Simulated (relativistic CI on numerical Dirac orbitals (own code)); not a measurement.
# Forbidden lines of Mt LXXI

Calculated at this level of theory: Dirac-Coulomb-Breit CI, KLI orbitals optimised for each configuration, model QED (radiative potential, 1s self-energy scaled to tabulated hydrogen-like ionisation energies), unscaled Slater integrals (own radial code, finite nucleus).

CI space (outside the closed core [Ar] 3d10): 4s2 4p6 4d3, 4s2 4p6 4d2 4f, 4s2 4p5 4d4, 4s 4p6 4d4, 4s 4p6 4d3 4f, 4s2 4p6 4d 4f 5s, 4s2 4p6 4d2 5s, 4s2 4p6 4d2 5p, 4s2 4p6 4d2 5d, 4s2 4p5 4d3 5s, 4s2 4p6 4d 4f2, 4s2 4p6 4f3, 4s 4p6 4d 4f3, 4s2 4p6 4f2 5s, 4s2 4p6 4f2 5p, 4s2 4p6 4d 5s2, 4s2 4p6 4f 5s2, 4s 4p6 4d 4f 5s2, 4s2 4p6 5s2 5p. Double excitations out of closed p, d and f shells are left out; levels of such configurations are missing from the list, as are those of other unlisted configurations, and high levels can miss mixing partners. These lack a partner that the ground configuration has and come out too high: 4s2 4p6 4d2 5d, 4s2 4p5 4d3 5s.

| λ vac (Å) | Lower | Upper | Type | A (s⁻¹) | gf | Branching (%) |
| --- | --- | --- | --- | --- | --- | --- |
| 73.061 | 4s2 4p6 4d3 4F_5/2 [2] | 4s2 4p6 4d3 2D_3/2 [17] | M1 | 2.73e+06 | 8.75e-06 | 14.8 |
| 74.638 | 4s2 4p6 4d3 4P_3/2 [3] | 4s2 4p6 4d3 2D_3/2 [17] | M1 | 1.36e+06 | 4.55e-06 | 7.4 |
| 78.155 | 4s2 4p6 4d3 4F_7/2 [8] | 4s2 4p6 4d3 2D_5/2 [21] | M1 | 7.20e+06 | 3.96e-05 | 14.1 |
| 78.387 | 4s2 4p6 4d3 2D_3/2 [1] | 4s2 4p6 4d3 2D_5/2 [7] | M1 | 1.41e+06 | 7.81e-06 | 95.8 |
| 79.748 | 4s2 4p6 4d3 4F_5/2 [2] | 4s2 4p6 4d3 2F_7/2 [14] | M1 | 6.43e+05 | 4.91e-06 | 5.4 |
| 81.518 | 4s2 4p6 4d3 4P_3/2 [10] | 4s2 4p6 4d3 2D_5/2 [21] | M1 | 1.47e+07 | 8.78e-05 | 28.8 |
| 82.765 | 4s2 4p6 4d3 4P_5/2 [12] | 4s2 4p6 4d3 2D_5/2 [21] | M1 | 1.24e+07 | 7.63e-05 | 24.3 |
| 83.665 | 4s2 4p6 4d3 4F_5/2 [2] | 4s2 4p6 4d3 4P_5/2 [12] | M1 | 2.84e+06 | 1.79e-05 | 10.5 |
| 83.688 | 4s2 4p6 4d3 2G_7/2 [6] | 4s2 4p6 4d3 2F_5/2 [15] | M1 | 6.59e+06 | 4.15e-05 | 42.1 |
| 83.697 | 4s2 4p6 4d3 2H_9/2 [4] | 4s2 4p6 4d3 2F_7/2 [14] | M1 | 3.75e+06 | 3.15e-05 | 31.7 |
| 83.934 | 4s2 4p6 4d3 2G_7/2 [6] | 4s2 4p6 4d3 2F_7/2 [14] | M1 | 5.02e+06 | 4.24e-05 | 42.4 |
| 84.980 | 4s2 4p6 4d3 4F_5/2 [2] | 4s2 4p6 4d3 4P_3/2 [10] | M1 | 1.13e+07 | 4.91e-05 | 25.3 |
| 85.215 | 4s2 4p6 4d3 4P_3/2 [10] | 4s2 4p6 4d3 2P_3/2 [19] | M1 | 1.71e+07 | 7.45e-05 | 35.9 |
| 85.493 | 4s2 4p6 4d3 2D_5/2 [7] | 4s2 4p6 4d3 2D_3/2 [17] | M1 | 1.40e+07 | 6.13e-05 | 75.5 |
| 85.740 | 4s2 4p6 4d3 4P_3/2 [3] | 4s2 4p6 4d3 4P_5/2 [12] | M1 | 1.61e+07 | 1.07e-04 | 59.7 |
| 85.967 | 4s2 4p6 4d2 4f 4I°_13/2 [108] | 4s2 4p6 4d2 4f 4I°_15/2 [195] | M1 | 1.64e+07 | 2.92e-04 | 54.2 |
| 86.473 | 4s2 4p6 4d3 4F_7/2 [8] | 4s2 4p6 4d3 2G_9/2 [18] | M1 | 2.57e+07 | 2.88e-04 | 55.1 |
| 86.541 | 4s2 4p6 4d3 2P_1/2 [11] | 4s2 4p6 4d3 2P_3/2 [19] | M1 | 1.18e+07 | 5.29e-05 | 24.7 |
| 86.579 | 4s2 4p6 4d3 4P_5/2 [12] | 4s2 4p6 4d3 2P_3/2 [19] | M1 | 1.52e+07 | 6.83e-05 | 31.9 |
| 86.882 | 4s2 4p6 4d3 2H_9/2 [4] | 4s2 4p6 4d3 2H_11/2 [13] | M1 | 9.28e+06 | 1.26e-04 | 99.5 |
| 86.992 | 4s2 4p6 4d3 2F_7/2 [14] | 4s2 4p6 4d3 2D_5/2 [21] | M1 | 4.74e+06 | 3.23e-05 | 9.3 |
| 87.121 | 4s2 4p6 4d3 4P_3/2 [3] | 4s2 4p6 4d3 4P_3/2 [10] | M1 | 2.71e+07 | 1.23e-04 | 60.6 |
| 87.241 | 4s2 4p5 4d4 4I°_13/2 [54] | 4s2 4p5 4d4 4I°_15/2 [143] | M1 | 9.76e+06 | 1.78e-04 | 43.7 |
| 87.258 | 4s2 4p6 4d3 2F_5/2 [15] | 4s2 4p6 4d3 2D_5/2 [21] | M1 | 8.02e+06 | 5.49e-05 | 15.7 |
| 87.937 | 4s2 4p6 4d3 2D_3/2 [1] | 4s2 4p6 4d3 4P_1/2 [5] | M1 | 7.27e+06 | 1.68e-05 | 98.5 |
| 88.166 | 4s2 4p6 4d3 4P_1/2 [5] | 4s2 4p6 4d3 2P_1/2 [11] | M1 | 2.87e+07 | 6.68e-05 | 93.1 |
| 88.284 | 4s2 4p6 4d3 2G_7/2 [6] | 4s2 4p6 4d3 4P_5/2 [12] | M1 | 1.02e+06 | 7.18e-06 | 3.8 |
| 88.971 | 4s2 4p6 4d3 4F_5/2 [2] | 4s2 4p6 4d3 4F_7/2 [8] | M1 | 3.39e+07 | 3.22e-04 | 80.2 |
| 88.972 | 4s2 4p6 4d3 4F_9/2 [9] | 4s2 4p6 4d3 2G_9/2 [18] | M1 | 1.85e+07 | 2.20e-04 | 39.7 |
| 89.145 | 4s2 4p5 4d4 2K°_15/2 [57] | 4s2 4p5 4d4 4I°_15/2 [143] | M1 | 1.03e+07 | 1.96e-04 | 46.1 |
| 89.586 | 4s2 4p6 4d3 4P_1/2 [5] | 4s2 4p6 4d3 4P_3/2 [10] | M1 | 4.79e+06 | 2.30e-05 | 10.7 |
| 90.448 | 4s2 4p6 4d3 2D_3/2 [1] | 4s2 4p6 4d3 4P_3/2 [3] | M1 | 1.99e+07 | 9.76e-05 | 99.8 |
| 91.134 | 4s2 4p6 4d3 2H_9/2 [4] | 4s2 4p6 4d3 4F_9/2 [9] | M1 | 1.61e+07 | 2.00e-04 | 63.8 |
| 91.415 | 4s2 4p6 4d3 2G_7/2 [6] | 4s2 4p6 4d3 4F_9/2 [9] | M1 | 9.05e+06 | 1.13e-04 | 36.0 |
| 92.878 | 4s2 4p6 4d3 2D_3/2 [1] | 4s2 4p6 4d3 4F_5/2 [2] | M1 | 2.58e+07 | 2.00e-04 | 100.0 |
| 93.437 | 4s2 4p6 4d3 2H_11/2 [13] | 4s2 4p6 4d3 2G_9/2 [18] | M1 | 1.79e+06 | 2.34e-05 | 3.8 |
| 94.213 | 4s2 4p6 4d3 2G_7/2 [6] | 4s2 4p6 4d3 4F_7/2 [8] | M1 | 8.21e+06 | 8.74e-05 | 19.4 |
| 94.257 | 4s2 4p5 4d4 2I°_13/2 [65] | 4s2 4p5 4d4 4I°_15/2 [143] | M1 | 2.14e+06 | 4.57e-05 | 9.6 |
| 94.481 | 4s2 4p6 4d3 2D_5/2 [7] | 4s2 4p6 4d3 2F_5/2 [15] | M1 | 8.51e+06 | 6.83e-05 | 54.4 |
| 94.795 | 4s2 4p6 4d3 2D_5/2 [7] | 4s2 4p6 4d3 2F_7/2 [14] | M1 | 2.29e+06 | 2.47e-05 | 19.4 |
| 96.641 | 4s2 4p6 4d3 2D_3/2 [17] | 4s2 4p6 4d3 2D_5/2 [21] | M1 | 3.67e+06 | 3.09e-05 | 7.2 |
| 97.937 | 4s2 4p6 4d2 4f 4I°_11/2 [43] | 4s2 4p6 4d2 4f 4I°_13/2 [108] | M1 | 1.83e+07 | 3.69e-04 | 2.7 |
| 100.38 | 4s2 4p6 4d3 2D_5/2 [7] | 4s2 4p6 4d3 4P_5/2 [12] | M1 | 6.91e+06 | 6.27e-05 | 25.6 |
| 102.28 | 4s2 4p6 4d3 2D_5/2 [7] | 4s2 4p6 4d3 4P_3/2 [10] | M1 | 1.43e+06 | 9.00e-06 | 3.2 |
| 105.38 | 4s2 4p6 4d2 4f 2I°_13/2 [134] | 4s2 4p6 4d2 4f 4I°_15/2 [195] | M1 | 6.44e+06 | 1.71e-04 | 21.2 |

Terms are leading LS components. Brackets give the number of a level in order of energy, since labels repeat. The list gives strong lines, with weight on those to low levels, among the lowest 200 of 2172 levels, so that lines to higher ones, which can be the strongest, are missing. Levels whose partners in the same complex of configurations lie outside the list can be far off, and so can their lines. Rates are taken at the computed energies, electric ones in the length gauge.

At this charge energies of transitions that change n are usually good to better than 1 %, and those within a shell (Δn = 0) to a few per cent.

LS names give the leading component of a level, which can be under half, so a name can repeat, a term be missing and a line seem to break the LS rules.

The run behind this needed 2.8 s of wall time on one thread of Intel Xeon Platinum 8488C (Sapphire Rapids). The host was shared, so the time is rough.
